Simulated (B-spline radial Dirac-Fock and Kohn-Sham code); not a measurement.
# Internal conversion coefficients of Fm at 200 keV

Z = 100 (fermium), transition energy 200 keV. Calculated with a radial finite-basis atomic code, using a Dirac-Hartree-Slater potential of the neutral atom with a Latter tail (no hole, which puts coefficients of high multipoles low close above an edge), finite nucleus with surface currents. Subshells that would emit electrons below 1 keV are left out.

Input file task.json (cfg lists n, l and occupation; rrms is the nuclear radius in fm):

```json
{"items": [{
  "Z": 100,
  "q": 0,
  "cfg": [[1, 0, 2], [2, 0, 2], [2, 1, 6], [3, 0, 2], [3, 1, 6], [3, 2, 10], [4, 0, 2], [4, 1, 6], [4, 2, 10], [4, 3, 14], [5, 0, 2], [5, 1, 6], [5, 2, 10], [5, 3, 12], [6, 0, 2], [6, 1, 6], [7, 0, 2]],
  "A": 257,
  "rrms": 5.8852,
  "do": "conversion",
  "gamma": [200],
  "edges": {"K": 142659.17, "L1": 27619.22, "L2": 26792.77, "L3": 20893.04, "M1": 7179.71, "M2": 6784.93, "M3": 5392.11, "M4": 4760.33, "M5": 4491.54, "N1": 1925.93, "N2": 1739.42, "N3": 1359.21, "N4": 1061.41, "N5": 993.46, "N6": 599.63, "N7": 580.56, "O1": 445.89, "O2": 367.88, "O3": 268.68, "O4": 153.36, "O5": 138.57, "P1": 64.3}
}]}
```

Run with: `python xray2_run.py task.json out`

| subshell | electron energy (keV) | E2 | E3 | M3 | M4 | M5 |
| --- | --- | --- | --- | --- | --- | --- |
| K | 57.34 | 0.133 | 0.219 | 22.4 | 30.2 | 39.3 |
| L1 | 172.38 | 0.0764 | 0.793 | 23.7 | 106 | 480 |
| L2 | 173.21 | 0.574 | 8.05 | 4.75 | 26.3 | 142 |
| L3 | 179.11 | 0.234 | 2.47 | 18.5 | 203 | 1740 |
| M1 | 192.82 | 0.0226 | 0.267 | 7.17 | 36.5 | 189 |
| M2 | 193.22 | 0.159 | 2.41 | 1.52 | 9.17 | 53.9 |
| M3 | 194.61 | 0.0695 | 0.760 | 6.05 | 72.8 | 686 |
| M4 | 195.24 | 0.00116 | 0.0255 | 0.118 | 1.86 | 22.2 |
| M5 | 195.51 | 0.000468 | 0.0307 | 0.0495 | 2.92 | 62.6 |
| N1 | 198.07 | 0.00672 | 0.0815 | 2.14 | 11.2 | 60.0 |
| N2 | 198.26 | 0.0455 | 0.700 | 0.448 | 2.77 | 16.6 |
| N3 | 198.64 | 0.0200 | 0.220 | 1.78 | 21.9 | 212 |
| N4 | 198.94 | 0.000381 | 0.00846 | 0.0399 | 0.638 | 7.76 |
| N5 | 199.01 | 0.000150 | 0.0103 | 0.0167 | 1.00 | 21.9 |
| N6 | 199.40 | 1.19e-06 | 2.47e-05 | 5.71e-05 | 0.00322 | 0.0901 |
| N7 | 199.42 | 1.25e-06 | 1.04e-05 | 3.41e-06 | 0.000719 | 0.0746 |
| total |  | 1.36 | 16.4 | 90.0 | 538 | 3830 |

Q: For a pure M5 transition, what fraction of decays emits a photon?

A: 1/(1 + α) = 0.000261 with the total α = 3830; the total includes the outer subshells that are not listed.
